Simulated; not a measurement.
Born–Oppenheimer molecular dynamics of CH$_{6}$BClO (10 atoms, charge 0, multiplicity 1). It starts at the highest image of a converged band. Of that band: Neighbouring images differ by up to 1.8 eV, so the band resolves the path poorly. A vibrational analysis at the climbing image gives one clearly imaginary mode, 1413i cm⁻¹: a first-order saddle point.

All numbers below come from an electronic-structure code, RKS PBE0-D4/6-31G*.

| Item | Value |
| --- | --- |
| ensemble | NVE (velocity Verlet) |
| time step | 0.5 fs |
| steps asked | 200 |
| starting velocities drawn for | 100 K |
| seed | 2887 |

Frames 2.5 fs apart, positions in Å, forces in eV/Å.

Velocities at 55 fs (Å/ps):

```
B -5.60 0.75 -11.79
O -4.82 -2.60 8.39
H 7.76 5.47 -6.34
C -3.41 -0.82 0.00
H 8.56 1.21 2.41
H -14.66 -11.45 0.74
H -10.97 1.37 0.25
Cl 5.42 2.17 2.08
H -5.74 -20.79 -15.17
H 1.49 -9.11 -61.67
```

```xyz
10
Properties=species:S:1:pos:R:3:forces:R:3 time_fs=55 energy_less_start_eV=-0.429 T=515
B 0.025 0.639 -0.429 -1.44 0.17 0.93
O 0.027 0.206 1.863 -1.44 -0.59 -0.60
H -0.451 -0.649 1.815 -0.26 0.71 -0.18
C 1.347 -0.127 -0.732 -0.40 0.14 0.33
H 1.025 -1.145 -0.557 0.51 -0.69 0.06
H 1.767 -0.090 -1.736 -0.02 0.29 -0.17
H 2.094 0.171 0.009 0.25 -0.03 -0.17
Cl -1.528 -0.405 -0.543 0.67 0.70 -0.31
H -0.221 1.799 -0.126 0.33 -0.64 -0.57
H 0.834 -0.094 2.234 1.79 -0.05 0.68
10
Properties=species:S:1:pos:R:3:forces:R:3 time_fs=57.5 energy_less_start_eV=-0.488 T=571
B 0.007 0.640 -0.457 -0.89 -1.34 0.70
O 0.012 0.200 1.883 0.83 0.40 0.02
H -0.447 -0.628 1.794 -0.94 -0.66 -0.17
C 1.337 -0.129 -0.731 -0.63 -0.17 0.32
H 1.059 -1.163 -0.549 0.34 -0.46 0.07
H 1.733 -0.109 -1.741 0.18 0.37 -0.26
H 2.077 0.176 0.005 0.48 0.14 -0.14
Cl -1.514 -0.399 -0.538 0.29 0.47 -0.44
H -0.228 1.741 -0.178 0.07 0.92 -0.21
H 0.897 -0.121 2.101 0.27 0.35 0.12
10
Properties=species:S:1:pos:R:3:forces:R:3 time_fs=60 energy_less_start_eV=-0.451 T=536
B -0.015 0.634 -0.480 -0.32 -1.71 0.72
O 0.001 0.194 1.902 2.65 -0.82 0.04
H -0.491 -0.633 1.763 -0.01 0.13 0.06
C 1.325 -0.131 -0.729 -0.22 -0.85 0.14
H 1.114 -1.206 -0.537 0.25 0.39 -0.08
H 1.708 -0.107 -1.759 0.06 0.35 0.19
H 2.086 0.188 -0.009 0.26 0.18 -0.36
Cl -1.500 -0.393 -0.534 -0.22 0.16 -0.53
H -0.229 1.733 -0.244 -0.02 1.38 -0.12
H 0.975 -0.128 1.980 -2.43 0.79 -0.06
10
Properties=species:S:1:pos:R:3:forces:R:3 time_fs=62.5 energy_less_start_eV=-0.560 T=640
B -0.040 0.620 -0.498 0.12 0.19 0.95
O -0.003 0.185 1.922 -0.02 -0.75 -0.36
H -0.536 -0.631 1.737 0.74 0.91 0.29
C 1.311 -0.138 -0.726 0.49 -0.74 0.08
H 1.184 -1.229 -0.529 0.02 0.55 -0.13
H 1.686 -0.084 -1.768 -0.10 0.25 0.38
H 2.110 0.210 -0.043 -0.12 0.15 -0.47
Cl -1.486 -0.386 -0.531 -0.88 -0.24 -0.58
H -0.230 1.796 -0.319 0.21 -0.26 -0.35
H 0.929 -0.093 1.857 -0.48 -0.07 0.18
10
Properties=species:S:1:pos:R:3:forces:R:3 time_fs=65 energy_less_start_eV=-0.456 T=541
B -0.064 0.606 -0.512 0.95 1.52 0.76
O -0.006 0.174 1.940 -1.76 1.29 0.53
H -0.546 -0.586 1.725 -0.17 -0.42 0.01
C 1.299 -0.148 -0.722 0.71 0.22 0.11
H 1.254 -1.223 -0.528 -0.22 -0.12 -0.03
H 1.659 -0.047 -1.757 -0.12 0.10 -0.02
H 2.128 0.241 -0.103 -0.21 0.17 -0.18
Cl -1.473 -0.379 -0.528 -1.63 -0.68 -0.57
H -0.219 1.847 -0.413 0.25 -1.30 -0.29
H 0.866 -0.064 1.739 2.20 -0.78 -0.31
10
Properties=species:S:1:pos:R:3:forces:R:3 time_fs=67.5 energy_less_start_eV=-0.393 T=479
B -0.082 0.601 -0.522 1.91 1.33 0.40
O -0.014 0.168 1.960 2.21 0.83 -0.27
H -0.564 -0.562 1.714 -0.55 -0.93 -0.16
C 1.292 -0.157 -0.718 0.53 0.90 0.02
H 1.312 -1.222 -0.530 -0.29 -0.46 0.02
H 1.625 -0.004 -1.747 -0.15 -0.08 -0.42
H 2.136 0.282 -0.173 -0.06 0.20 0.24
Cl -1.463 -0.374 -0.527 -2.30 -1.08 -0.53
H -0.195 1.828 -0.523 0.08 -0.90 -0.05
H 0.892 -0.071 1.614 -1.37 0.19 0.74
10
Properties=species:S:1:pos:R:3:forces:R:3 time_fs=70 energy_less_start_eV=-0.288 T=378
B -0.090 0.602 -0.529 2.49 -0.19 0.14
O -0.015 0.164 1.980 1.16 -1.01 -1.23
H -0.605 -0.581 1.698 0.67 0.79 0.49
C 1.286 -0.162 -0.714 0.65 0.80 -0.23
H 1.353 -1.244 -0.531 -0.28 0.19 -0.07
H 1.581 0.034 -1.759 -0.28 -0.32 -0.19
H 2.138 0.335 -0.230 -0.07 0.00 0.39
Cl -1.457 -0.370 -0.527 -2.67 -1.27 -0.46
H -0.166 1.761 -0.637 -0.14 0.69 0.06
H 0.858 -0.071 1.528 -1.54 0.32 1.09
10
Properties=species:S:1:pos:R:3:forces:R:3 time_fs=72.5 energy_less_start_eV=-0.220 T=312
B -0.084 0.603 -0.536 2.30 -0.82 -0.11
O -0.012 0.157 1.995 -1.73 -0.15 0.45
H -0.614 -0.563 1.708 0.22 0.58 0.54
C 1.284 -0.163 -0.711 0.91 0.85 -0.44
H 1.377 -1.255 -0.535 -0.25 0.61 -0.05
H 1.521 0.053 -1.782 -0.28 -0.46 0.20
H 2.136 0.387 -0.265 -0.19 -0.32 0.27
Cl -1.456 -0.369 -0.527 -2.60 -1.19 -0.36
H -0.145 1.730 -0.748 -0.21 1.24 0.10
H 0.750 -0.057 1.497 1.82 -0.35 -0.60
10
Properties=species:S:1:pos:R:3:forces:R:3 time_fs=75 energy_less_start_eV=-0.247 T=338
B -0.066 0.600 -0.543 1.34 0.44 -0.62
O -0.014 0.150 2.011 0.72 1.18 0.45
H -0.618 -0.519 1.746 -1.26 -1.03 -0.08
C 1.287 -0.159 -0.710 0.80 1.20 -0.47
H 1.387 -1.235 -0.541 -0.16 0.10 0.13
H 1.446 0.046 -1.794 -0.03 -0.37 0.17
H 2.124 0.422 -0.284 0.00 -0.38 0.13
Cl -1.458 -0.369 -0.528 -2.16 -0.89 -0.27
H -0.135 1.763 -0.851 -0.10 -0.18 0.51
H 0.726 -0.058 1.443 0.85 -0.07 0.05
10
Properties=species:S:1:pos:R:3:forces:R:3 time_fs=77.5 energy_less_start_eV=-0.197 T=290
B -0.040 0.599 -0.554 0.05 1.13 -0.84
O -0.014 0.146 2.029 1.52 -0.26 -1.32
H -0.679 -0.519 1.785 0.17 0.13 0.15
C 1.293 -0.150 -0.712 0.48 1.07 -0.31
H 1.388 -1.209 -0.540 -0.09 -0.47 0.31
H 1.369 0.017 -1.798 0.30 -0.15 -0.18
H 2.113 0.435 -0.295 0.44 -0.14 0.02
Cl -1.465 -0.371 -0.530 -1.50 -0.49 -0.25
H -0.131 1.789 -0.924 0.02 -1.01 0.83
H 0.749 -0.064 1.396 -1.40 0.20 1.58
10
Properties=species:S:1:pos:R:3:forces:R:3 time_fs=80 energy_less_start_eV=-0.247 T=338
B -0.014 0.603 -0.569 -1.03 0.57 -0.62
O -0.009 0.142 2.042 -1.03 -0.48 -0.08
H -0.732 -0.516 1.832 1.27 0.95 0.25
C 1.302 -0.135 -0.715 0.54 0.01 -0.15
H 1.383 -1.205 -0.521 -0.10 -0.01 0.28
H 1.309 -0.021 -1.811 0.52 -0.01 -0.18
H 2.127 0.439 -0.305 0.55 -0.02 -0.17
Cl -1.474 -0.374 -0.531 -0.80 -0.12 -0.24
H -0.126 1.761 -0.949 0.02 -0.49 0.71
H 0.706 -0.063 1.428 0.04 -0.40 0.21
10
Properties=species:S:1:pos:R:3:forces:R:3 time_fs=82.5 energy_less_start_eV=-0.230 T=323
B 0.006 0.611 -0.587 -1.57 -0.93 -0.02
O -0.008 0.136 2.056 -1.02 1.56 1.86
H -0.724 -0.467 1.891 -0.43 -0.54 -0.25
C 1.314 -0.121 -0.718 0.94 -0.73 -0.15
H 1.372 -1.202 -0.486 -0.07 0.53 0.12
H 1.280 -0.061 -1.833 0.63 0.02 0.20
H 2.171 0.441 -0.326 0.14 -0.16 -0.43
Cl -1.484 -0.377 -0.534 -0.18 0.17 -0.23
H -0.121 1.708 -0.935 -0.14 1.05 0.20
H 0.671 -0.086 1.469 1.71 -0.95 -1.29
```

Of the whole run (100 fs, mean temperature of the second half 452 K): The conserved energy stayed within 0.2 meV per atom of its start (net change -0.084 meV per atom), so the integration is sound. The kinetic energy rose, since the run started high on the potential surface and went downhill. It ends in pieces (CH4BCl + H2O), so much of that is their flight and rotation, not heat. A run of 0.1 ps of so small a system gives no equilibrium averages. The orbitals stay closed-shell, which can raise the energy where a bond breaks towards radicals; this wasn't checked here.

Time of the run: 5.8 min on 1 thread of Intel(R) Xeon(R) 6975P-C (Granite Rapids), with other jobs on the host, peak memory 0.17 GiB.
